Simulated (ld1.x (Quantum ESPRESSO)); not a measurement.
Building the TM potential for rhenium (Re) (Wu–Cohen, scalar-relativistic).

- Element: rhenium (Re)
- Generator: ld1.x (Quantum ESPRESSO) 7.5
- Type: norm-conserving Troullier–Martins (Kleinman–Bylander form)
- Functional: Wu–Cohen
- Relativity: scalar-relativistic
- Frozen core: [Kr] 4d10 4f14 5s2
- Valence charge: 13
- Reference configuration: 5p6 5d4 6s0 6p0 (charge +3)
- Partial waves: 6s (bound, empty): rc 2.30 bohr; 5p (bound): rc 1.15 bohr; 5d (bound): rc 2.05 bohr
- Local potential: all-electron potential smoothed inside 1.05 bohr (lloc = -1)
- Core correction: Bessel-smoothed model core inside 1.20 bohr

All-electron outer shells of the reference configuration (Wu–Cohen, scalar-relativistic, ld1.x):

```csv
shell,level (eV),outermost node (bohr),outermost maximum (bohr)
5p,-76.58,0.56,1.06
4f,-72.31,–,0.41
5d,-33.09,0.62,1.38
6s,-29.33,1.22,2.27
6p,-21.30,1.43,2.77
```

Calculated quality:

| Item | Value |
| --- | --- |
| Cutoffs needed | 110 Ry and 160 Ry (the cutoffs (Ry, on a coarse ladder) from which the occupation-weighted sum of valence levels, in a spherical-Bessel basis at the reference potential, stays within 10 and 1 mRy of its value at 400 Ry) |
| Ghost test | ghost states, extra bound levels that the all-electron valence spectrum of the same l lacks: s at -380.5 eV, s at -47.7 eV; a true bound ghost makes a file unfit for plane-wave use (spherical-Bessel basis up to 400 Ry, 20 bohr box) |
| Configuration tests | 3 of 7 tests not solved or not reliable; not counted: 5p6 5d5 6s2 6p0 (solver errors, printed error -1463 eV); 5p6 5d5 6s1 6p0 (solver errors, printed error +16.8 eV); 5p6 5d5 6s1.5 6p0 (solver errors, printed error +1.7 eV) |

Generation and tests took about 1.9 s on one core of a shared server CPU.
